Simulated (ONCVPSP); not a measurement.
**Building the ONCV potential for Tb (PBEsol, scalar-relativistic).**

```json
{"Element": "Tb (Z = 65)", "Generator": "ONCVPSP 4.0.1", "Type": "optimised norm-conserving Vanderbilt (ONCV)", "Functional": "PBEsol", "Relativity": "scalar-relativistic", "Frozen core": "[Kr] 4d10", "Valence charge": "19", "Reference configuration": "4f9 5s2 5p6 6s1.75 6p0.25", "Partial waves": "5s+6s: rc 1.70 bohr, ncon 4, nbas 9, qcut 6.8 1/bohr, 2 projectors; 5p+6p: rc 2.55 bohr, ncon 5, nbas 8, qcut 6.5 1/bohr, 2 projectors; d scattering state at 0.25 Ha: rc 2.75 bohr, ncon 5, nbas 10, qcut 3.2 1/bohr, 2 projectors, debl 1.1 Ha; 4f: rc 1.00 bohr, ncon 4, nbas 9, qcut 14.8 1/bohr, 2 projectors, debl 0.5 Ha", "Local potential": "polynomial inside 0.85 bohr (lpopt 5, dvloc0 0 Ha)", "Core correction": "Teter function, fcfact 4.5, rcfact 1.55"}
```

(1) Does this generation succeed?

## Answers

(1) No. ONCVPSP 4.0.1 stopped with "sratom123: lschfb convergence ERROR n,l,iter= 4 3 4": the all-electron bound-state solver failed for one shell.

Timing: the ONCVPSP run behind this lasted 0.07 s of wall time on one thread (processor not recorded).
